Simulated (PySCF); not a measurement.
C2H9ClInNO2, singlet, at the geometry of the source list (all electrons, no relativity); CASSCF(6,6)/STO-3G run with PySCF.

PySCF was given this input:
```python
from pyscf import gto, scf, mcscf
import numpy

mol = gto.Mole()
mol.atom = '''
    In    1.11510000   -0.21620000   -1.18860000
    Cl    2.91340000    1.15700000   -0.76080000
    O     1.43570000   -2.11780000   -0.87050000
    H     2.35380000   -2.29080000   -0.67290000
    O    -0.15350000    0.34300000   -2.57830000
    H     0.18710000    0.32240000   -3.46920000
    C    -0.53600000    1.47260000    0.95550000
    N    -0.61800000    0.19100000    0.27210000
    C    -0.91430000   -0.91240000    1.17200000
    H    -1.45170000    1.69190000    1.51820000
    H     0.31140000    1.45780000    1.64410000
    H    -0.36760000    2.25810000    0.21800000
    H    -1.34810000    0.24410000   -0.43690000
    H    -1.85270000   -0.75180000    1.71690000
    H    -0.09660000   -1.01600000    1.88930000
    H    -0.97790000   -1.83290000    0.59120000
'''
mol.basis = 'sto-3g'
mol.verbose = 4
mol.build()

mf = scf.RHF(mol)
mf.kernel()
mc = mcscf.CASSCF(mf, 6, 6)
mc.fix_spin_(ss=0.0)
mc.kernel()
occ = numpy.linalg.eigvalsh(mc.fcisolver.make_rdm1(mc.ci, mc.ncas, mc.nelecas))[::-1]
ss = mc.fcisolver.spin_square(mc.ci, mc.ncas, mc.nelecas)[0]
print('natural occupations', occ.round(4), ' <S^2>', round(ss, 4))
```

Task: What does PySCF print? Leave out banner, timings and long lists.

Result: 
```
PySCF version 2.14.0

[INPUT] verbose = 4
[INPUT] num. atoms = 16
[INPUT] num. electrons = 110
[INPUT] charge = 0
[INPUT] spin (= nelec alpha-beta = 2S) = 0
[INPUT] symmetry False subgroup None
[INPUT] Mole.unit = angstrom
[INPUT] Symbol           X                Y                Z      unit          X                Y                Z       unit  Magmom
[...]
nuclear repulsion = 927.35356525682
number of shells = 40
number of NR pGTOs = 210
number of NR cGTOs = 70
basis = sto-3g
ecp = {}

******** <class 'pyscf.scf.hf.RHF'> ********
method = RHF
initial guess = minao
damping factor = 0
level_shift factor = 0
DIIS = <class 'pyscf.scf.diis.CDIIS'>
diis_start_cycle = 1
diis_space = 8
diis_damp = 0
SCF conv_tol = 1e-09
SCF conv_tol_grad = None
SCF max_cycles = 50
direct_scf = True
direct_scf_tol = 1e-13
Set gradient conv threshold to 3.16228e-05
Initial guess from minao.
init E= -6403.79492616337
[...]
cycle= 1 E= -6418.83732733952  delta_E=  -15  |g|= 0.743  |ddm|= 4.71
[...]
cycle= 2 E= -6419.05933538656  delta_E= -0.222  |g|= 0.202  |ddm|=  1.4
[...]
cycle= 3 E= -6419.07669622913  delta_E= -0.0174  |g|= 0.0516  |ddm|= 0.383
[...]
cycle= 4 E= -6419.07829851158  delta_E= -0.0016  |g|= 0.0111  |ddm|= 0.124
[...]
cycle= 5 E= -6419.07837874385  delta_E= -8.02e-05  |g|= 0.00273  |ddm|= 0.029
[...]
cycle= 6 E= -6419.07838388321  delta_E= -5.14e-06  |g|= 0.000806  |ddm|= 0.00723
[...]
cycle= 7 E= -6419.07838441004  delta_E= -5.27e-07  |g|= 0.000151  |ddm|= 0.00268
[...]
cycle= 8 E= -6419.07838443445  delta_E= -2.44e-08  |g|= 5.44e-05  |ddm|= 0.00055
[...]
cycle= 9 E= -6419.07838443817  delta_E= -3.71e-09  |g|= 1.51e-05  |ddm|= 0.000245
[...]
cycle= 10 E= -6419.07838443849  delta_E= -3.27e-10  |g|= 3.41e-06  |ddm|= 7.51e-05
[...]
Extra cycle  E= -6419.07838443845  delta_E= 4.18e-11  |g|= 1.51e-06  |ddm|= 8.66e-06
converged SCF energy = -6419.07838443845

******** <class 'pyscf.mcscf.mc1step.CASSCF'> ********
CAS (3e+3e, 6o), ncore = 52, nvir = 12
max_cycle_macro = 50
max_cycle_micro = 4
conv_tol = 1e-07
conv_tol_grad = None
orbital rotation max_stepsize = 0.02
orbital rotation threshold for CI restart = 0.01
augmented hessian ah_max_cycle = 30
augmented hessian ah_conv_tol = 1e-12
augmented hessian ah_linear dependence = 1e-14
augmented hessian ah_level shift = 1e-08
augmented hessian ah_start_tol = 2.5
augmented hessian ah_start_cycle = 3
augmented hessian ah_grad_trust_region = 3
kf_trust_region = 3
kf_interval = 4
ci_response_space = 4
ci_grad_trust_region = 3
[...]
CASCI E = -6419.08508211910  S^2 = 0.0000000
[...]
macro iter  20 ( 21 JK    4 micro), CASSCF E = -6419.13358187085  dE = -8.06865137e-06  S^2 = 0.0000000
               |grad[o]|=0.00531  |grad[c]|=0.00848  |ddm|=0.00544  |maxRot[o]|=0.005
macro iter  21 ( 21 JK    4 micro), CASSCF E = -6419.13358364255  dE = -1.77169750e-06  S^2 = 0.0000000
               |grad[o]|=0.00529  |grad[c]|=0.00829  |ddm|=0.00538  |maxRot[o]|=0.00398
macro iter  22 ( 21 JK    4 micro), CASSCF E = -6419.13358356451  dE =  7.80401024e-08  S^2 = 0.0000000
               |grad[o]|=0.00529  |grad[c]|=0.00813  |ddm|=0.00519  |maxRot[o]|=0.00329
macro iter  23 ( 21 JK    4 micro), CASSCF E = -6419.13418929403  dE = -6.05729527e-04  S^2 = 0.0000000
               |grad[o]|=0.0053  |grad[c]|=0.00237  |ddm|=0.00225  |maxRot[o]|=0.0479
macro iter  24 ( 20 JK    4 micro), CASSCF E = -6419.13427546984  dE = -8.61758072e-05  S^2 = 0.0000000
               |grad[o]|=0.00352  |grad[c]|=0.00401  |ddm|=0.0034  |maxRot[o]|=0.011
macro iter  25 ( 21 JK    4 micro), CASSCF E = -6419.13427521960  dE =  2.50244739e-07  S^2 = 0.0000000
               |grad[o]|=0.00323  |grad[c]|=0.00509  |ddm|=0.00248  |maxRot[o]|=0.00207
macro iter  26 ( 19 JK    4 micro), CASSCF E = -6419.13458088914  dE = -3.05669540e-04  S^2 = 0.0000000
               |grad[o]|=0.00324  |grad[c]|=0.000987  |ddm|=0.00149  |maxRot[o]|=0.0444
macro iter  27 ( 14 JK    4 micro), CASSCF E = -6419.13462775612  dE = -4.68669814e-05  S^2 = 0.0000000
               |grad[o]|=0.00154  |grad[c]|=0.00154  |ddm|=0.00132  |maxRot[o]|=0.014
macro iter  28 (  4 JK    1 micro), CASSCF E = -6419.13467023678  dE = -4.24806594e-05  S^2 = 0.0000000
               |grad[o]|=0.0011  |grad[c]|=0.00175  |ddm|=0.000626  |maxRot[o]|=0.0257
macro iter  29 (  3 JK    1 micro), CASSCF E = -6419.13467039660  dE = -1.59818228e-07  S^2 = 0.0000000
               |grad[o]|=0.000164  |grad[c]|=0.000139  |ddm|=0.000124  |maxRot[o]|=0.00136
macro iter  30 (  3 JK    1 micro), CASSCF E = -6419.13467040152  dE = -4.91945684e-09  S^2 = 0.0000000
               |grad[o]|=5.02e-05  |grad[c]|=4.07e-05  |ddm|=5.84e-05  |maxRot[o]|=0.000126
1-step CASSCF converged in  30 macro (566 JK 111 micro) steps
CASSCF canonicalization
Density matrix diagonal elements [1.97231821 1.97352967 1.96985521 0.03202827 0.02715531 0.02511333]
CASSCF energy = -6419.13467040152
CASCI E = -6419.13467040152  E(CI) = -8.47461011794076  S^2 = 0.0000000
natural occupations [1.9759 1.9738 1.9694 0.0348 0.0264 0.0197]  <S^2> 0.0
```
